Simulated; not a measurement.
Reaction (ligand exchange at a Ge–O bond): `C[O][GeH]([CH3])[SH]` + HCl → `[CH3][GeH]([SH])[Cl]` + CH₃OH

Isolated molecules relaxed with PBE0-D4/def2-TZVP; ΔE leaves out vibrations. CBS: MP2 limit from def2 TZ/QZ plus the TZ coupled-cluster correction, frozen cores. This one scheme is used for every species. For Ge outer-core shells are correlated without core-valence functions, which leaves a few kJ/mol of doubt a bond. Scalar relativity is left out up to krypton. Each species was taken in one conformer, which may not be the lowest.

```tsv
species	CCSD/CBS(def2) energy (Eh)
`C[O][GeH]([CH3])[SH]`	-2629.98427
HCl	-460.37334
`[CH3][GeH]([SH])[Cl]`	-2974.77127
CH₃OH	-115.60252
```

Task: Work out ΔE.

Result: ΔE = (-2974.77127) + (-115.60252) − (-2629.98427) − (-460.37334) = -0.01618 Eh = -42.5 kJ/mol. CCSD(T)/CBS gives -40.6 kJ/mol.

Largest T1 diagnostic among the species: 0.011.

The D4 term adds +4.7 kJ/mol with B3LYP and +2.9 kJ/mol with PBE0; it sums over pairs of atoms, weighted by their polarisabilities, and B3LYP, whose exchange is more repulsive, gets the larger term. In def2-TZVPP, CCSD(T) changes the Hartree–Fock value by +14.8 kJ/mol (the triples alone add +1.8 kJ/mol) and MP2 changes it by +12.6 kJ/mol.

B3LYP here is the variant with VWN-RPA as its local correlation; programs differ in this.

Wall times of runs on species here (2 to 13 atoms): PBE0-D4/def2-TZVPP single point (4 runs), 0.2 to 4.9 s each on 2 threads, plus one NVIDIA H100 GPU for one of the runs; PBE0-D4/def2-TZVP vibrational analysis (3 runs), 1.5 to 33 s each on 2 threads, plus one NVIDIA H100 GPU for one of the runs. The processor was AMD EPYC 7R13 (where recorded). Some hosts and some GPUs were shared, and the program was a development build.
